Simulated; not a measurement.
Results of a calculation; reference values are marked as such.
Pd II, 45 electrons, occupied as [Kr] 4d9. Level of theory: scalar-relativistic Kohn-Sham, r2SCAN, spin-unpolarised, spherical densities, finite nucleus; meta-GGA in the generalised Kohn-Sham scheme; Fermi nuclear charge, rms radius 4.5318 fm (a radial shooting solver on a logarithmic mesh with Libxc functionals).

Normalised radial functions P(r) = r R(r), r in bohr:

r,3p
0.001623,0.0041
0.00213,0.0066
0.002796,0.0108
0.003641,0.0172
0.004779,0.0279
0.006223,0.0444
0.008168,0.0712
0.01064,0.1114
0.01396,0.1740
0.01832,0.2655
0.02386,0.3886
0.03132,0.5520
0.04078,0.7346
0.05353,0.9105
0.07026,1.0011
0.09149,0.9080
0.1201,0.5289
0.1564,-0.1266
0.2053,-0.9489
0.2694,-1.6029
0.3508,-1.7780
0.4605,-1.4337
0.5996,-0.8474
0.787,-0.3437
1.025,-0.0956
1.345,-0.0152
1.766,-0.0013
2.299,-0.0001
3.018,0.0000
3.929,0.0000
5.158,0.0000

3p: eigenvalue -534.19 eV, 1 radial node at r = 0.150 bohr, <r> = 0.378 bohr, 90 % of the charge inside 0.569 bohr.

Cost: the run behind this took 0.12 s (wall time) on one thread (processor not recorded).
